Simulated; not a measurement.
Species: the mendelevium ion Md3+. Configuration: [Rn] 5f12 (the NIST ground configuration). Method: scalar-relativistic Kohn-Sham, exchange-only LDA, spin-unpolarised, spherical densities, point nucleus; computed with a radial shooting solver on a logarithmic mesh with Libxc functionals.

Normalised radial functions P(r) = r R(r), r in bohr:

```
   r/bohr * 4f (the largest magnitude, 1.91, reaches the edge; | marks zero)
  0.00248 *
 0.003308 *
 0.004447 *
 0.005931 *
 0.007975 *
  0.01064 *
  0.01419 *
  0.01907 *
  0.02544 *
   0.0342 |*
  0.04562 |  *
  0.06133 |      *
   0.0818 |             *
     0.11 |                        *
   0.1467 |                                      *
   0.1972 |                                                   *
    0.263 |                                                      *
   0.3536 |                                            *
   0.4717 |                           *
   0.6341 |           *
   0.8458 |  *
    1.137 *
    1.517 *
    2.039 *
     2.72 *
    3.656 *
    4.877 *
```

4f: eigenvalue -622.69 eV, 0 radial nodes, <r> = 0.300 bohr, 90 % of the charge inside 0.459 bohr.

Timing: the run behind this took 0.19 s of wall time on one thread (processor not recorded).
